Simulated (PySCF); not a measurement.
Al(H)(Cl)2(SH2) (AlCl2H3S), SMILES S.[Cl][AlH][Cl] (of its parts, which are bonded in the computed structure), neutral, multiplicity 1.

Geometry: PBE0-D3(BJ)/def2-SVP.

All values below come from ωB97X/def2-TZVP (PySCF).

The total energy is -1563.01664 hartree. The point group is Cs and the highest occupied level is -10.96 eV. The lowest empty level is 1.15 eV, the orbital gap is 12.11 eV and the dipole moment comes out as 4.05 D. The quadrupole, principal values (traceless, Buckingham form, about the centre of nuclear charge) is -5.69, -3.34, 9.03 D·Å, the mean static polarisability is 67.2 bohr³ (9.96 Å³) and the polarisability, principal values is 61.2, 69.0, 71.4 bohr³.
